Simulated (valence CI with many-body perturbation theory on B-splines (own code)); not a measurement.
# Questions on Bk47+

Level of theory: relativistic CI+MBPT: four valence electrons over a frozen Dirac-Fock core [Kr] 4d10, a basis of 8 s, 8 p, 9 d, 9 f, 6 g, 3 h, 2 i functions for each j, with the one-electron correlation potential Σ1, the two-electron term Σ2, the three-electron term Σ3, Breit, model QED; selected CI, second order for the rest, scaled by the run's own slope (own B-spline code, finite nucleus).

No measured spectrum was set against this ion. As an estimate, large intervals hold to a few tenths of a per cent, small ones and those within an open d or f shell to about a per cent. Core correlation moves these levels by up to 11000 cm⁻¹, and in measured spectra 5 to 20 % of such shifts remained as error; rates that hang on mixing are uncertain with them. Only levels of the ground parity were solved; by the run's estimate the other parity begins above the list, which can be wrong where configurations are misplaced.

Levels are named by their leading jj configuration (3d3/2^4 stands for four electrons in 3d with j = 3/2), which in mixed levels can hold well under half, so a name can repeat and another be missing.

Rates and lifetimes use the calculated energies. Strong lines usually hold to 10 to 20 %, long lifetimes can be off by a factor of two.

(1) What is the ground level?

(2) What is the ionisation energy?

(3) How well does LS coupling describe the low levels?

(4) Name the longest-lived excited levels whose lifetime is computed, and their main decay.

Results:

(1) (4f5/2^4) J=4, composition 42 % 4f4 5I + 38 % 4f4 3H + 8 % 4f4 1G, g = 0.762.

(2) 2438.9 eV; NIST lists 2410 ± 120 eV (theoretical).

(3) Among the lowest 20 levels the leading LS term, summed over configurations, holds 42 % on average. For single configurations the figures are 42 % in LS and 93 % in jj coupling. Terms mix most in the J = 5 level at 216490 cm⁻¹, where the leading one holds 25 %.

(4) (4f5/2^4) J=2 at 48526 cm⁻¹ lives 28.0 s, mostly by E2 to (4f5/2^4) J=4; (4f5/2^3 4f7/2) J=8 at 182200 cm⁻¹ lives 524 ms, mostly by M1 to (4f5/2^3 4f7/2) J=7; (4f5/2^4) J=0 at 149300 cm⁻¹ lives 157 ms, mostly by E2 to (4f5/2^4) J=2.

The calculation behind this needed 4.8 min of wall time on one thread of Intel Xeon at 2.3 GHz. The host was shared with other jobs.
